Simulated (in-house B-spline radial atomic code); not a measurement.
Ionisation energies along the 32-electron series, configuration 1s2 2s2 2p6 3s2 3p6 3d10 4s2 4p1/2(2), as differences of self-consistent energies. Dirac energy differences include first-order Breit, QED and recoil terms. NIST's values go from ground level to ground level; the uncertainty of those that are theory runs from under 0.1 % in few-electron ions to several per cent in heavy many-electron ones. Computed with a B-spline radial code for spherical atoms: Dirac-Hartree-Fock, jj configuration that fills j = l - 1/2 first, finite nuclei.

A number in brackets counts the electrons of a j subshell.

```tsv
ion	configuration after	ionisation energy (eV)	IE/(q+1)² (eV)	-ε less Coulomb ΔSCF (eV)	Breit and QED recoil part (eV)	tabulated value (eV)	tabulated kind	computed minus tabulated (eV)
Hg48+	[Ar] 3d10 4s2 4p1/2(1)	2745.5	1.1435	0.4602	-4.0548	2745	tabulated theory	0
Tl49+	[Ar] 3d10 4s2 4p1/2(1)	2853.8	1.1415	0.46485	-4.2947	2854	tabulated theory	0
Pb50+	[Ar] 3d10 4s2 4p1/2(1)	2964.6	1.1398	0.4696	-4.5456	2965	tabulated theory	0
Bi51+	[Ar] 3d10 4s2 4p1/2(1)	3077.8	1.1382	0.47447	-4.8079	3078	tabulated theory	0
Po52+	[Ar] 3d10 4s2 4p1/2(1)	3193.5	1.1369	0.47946	-5.0822	3194	tabulated theory	0
At53+	[Ar] 3d10 4s2 4p1/2(1)	3311.8	1.1357	0.48457	-5.3689	3312	tabulated theory	0
Rn54+	[Ar] 3d10 4s2 4p1/2(1)	3432.6	1.1347	0.48981	-5.6684	3433	tabulated theory	0
```

Time and hardware: 14 timed runs behind this took 0.3 to 0.48 s of wall time each (median 0.45 s), on one thread (processor not recorded).
